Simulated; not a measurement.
Reaction (redistribution): `[SeH][SiH]1BS1` + `B[CH2][GeH3]` → `B1[SiH2]S1` + `B[CH2][GeH2][SeH]`

Program: an electronic-structure code. Geometries: PBE0-D4/def2-TZVP. ΔE: electronic, gas phase. CCSD(T)/CBS is the MP2 limit (def2-TZVPP, def2-QZVPP) plus CCSD(T) − MP2 in def2-TZVPP, frozen cores. DFT in def2-TZVPP. B3LYP here is the variant with VWN-RPA as its local correlation; programs differ in this. HSE06 is defined as in plane-wave codes. For Ge, Se outer-core shells are correlated without core-valence functions, which leaves a few kJ/mol of doubt a bond. Scalar relativity is left out up to krypton. Each species was taken in one conformer, which may not be the lowest.

| level | ΔE (kJ/mol) | difference from CCSD(T)/CBS |
| --- | --- | --- |
| LDA (SPW92) | 13.9 | 6.5 |
| PBE-D4 | 10.6 | 3.2 |
| revPBE-D4 | 10.4 | 3.0 |
| BLYP-D4 | 6.5 | -0.9 |
| B97M-V | 11.9 | 4.5 |
| PBE0-D4 | 8.8 | 1.4 |
| B3LYP-D4 | 5.6 | -1.8 |
| r2SCANh-D4 | 8.8 | 1.4 |
| r2SCAN0-D4 | 8.0 | 0.6 |
| HSE06-D4 | 8.8 | 1.4 |
| BHLYP-D4 | 3.1 | -4.3 |
| CAM-B3LYP-D4 | 6.1 | -1.3 |
| ωB97X-V | 5.4 | -2.0 |
| ωB97M-V | 6.3 | -1.1 |
| B2PLYP | 6.3 | -1.1 |
| PBE-QIDH | 7.5 | 0.1 |
| PBE | 11.1 | 3.7 |
| revPBE | 11.1 | 3.7 |
| r2SCAN | 9.5 | 2.1 |
| PBE0 | 9.2 | 1.8 |
| B3LYP | 6.4 | -1.0 |
| r2SCANh | 9.0 | 1.6 |
| r2SCAN0 | 8.2 | 0.8 |
| HSE06 | 9.2 | 1.8 |
| BHLYP | 3.8 | -3.6 |
| CAM-B3LYP | 6.5 | -0.9 |
| LC-ωPBE | 9.7 | 2.3 |
| RPA@PBE/def2-TZVPP | 3.6 | -3.8 |
| HF/def2-SVP | -0.2 | -7.6 |
| MP2/def2-SVP | 6.0 | -1.4 |
| CCSD/def2-SVP | 3.7 | -3.7 |
| CCSD(T)/def2-SVP | 4.7 | -2.7 |
| SCS-MP2/def2-TZVPP | 4.4 | -3.0 |
| CCSD/def2-TZVPP | 3.4 | -4.0 |
| CCSD(T)/def2-TZVPP | 4.8 | -2.6 |
| HF/def2-QZVPP | -0.7 | -8.1 |
| MP2/def2-QZVPP | 8.0 | 0.6 |
| SCS-MP2/def2-QZVPP | 6.1 | -1.3 |
| HF/CBS(def2) | -0.6 | -8.0 |
| MP2/CBS(def2) | 8.9 | 1.5 |
| CCSD(T)/CBS | 7.4 | 0 |

Q: What do rigid-rotor, harmonic-oscillator terms from PBE0-D4/def2-TZVP frequencies (298.15 K, 1 bar) make of the CCSD(T)/CBS value? (Best estimate.)

A: the program gave: ΔZPE = +0.5 kJ/mol, ΔH = +7.4 kJ/mol, ΔS = -7 J/(mol·K), ΔG = +9.4 kJ/mol. Modes under 50 cm⁻¹ make the entropy rough.

Largest T1 diagnostic among the species: 0.017.

In def2-TZVPP, CCSD(T) changes the Hartree–Fock value by +6.1 kJ/mol (the triples alone add +1.4 kJ/mol) and MP2 changes it by +7.6 kJ/mol. Leaving LDA and LC-ωPBE aside and taking each functional with its dispersion term where it has one, the values spread over 8.8 kJ/mol, from BHLYP-D4 to B97M-V.

CCSD(T)/CBS has its own doubt, a few kJ/mol and more with outer-core shells, so smaller differences from it don't rank the levels.

Wall-clock times of runs on species here (6 to 11 atoms): revPBE-D4/def2-TZVPP single point (4 runs), 1.6 to 2.5 s each; LC-wPBE/def2-TZVPP single point (4 runs), 2 to 3.6 s each; CCSD(T)/def2-SVP single point (4 runs), 0.8 to 13 s each; r2SCANh-D4/def2-TZVPP single point (4 runs), 4.1 to 7.5 s each; MP2/def2-QZVPP single point (4 runs), 9 to 35 s each; PBE0-D4/def2-TZVP vibrational analysis (4 runs), 49 s to 3.4 min each. They ran on 2 to 4 threads of Arm Neoverse V1 or Arm Neoverse V2. The hosts were shared, so the times are rough. The program was a development build.
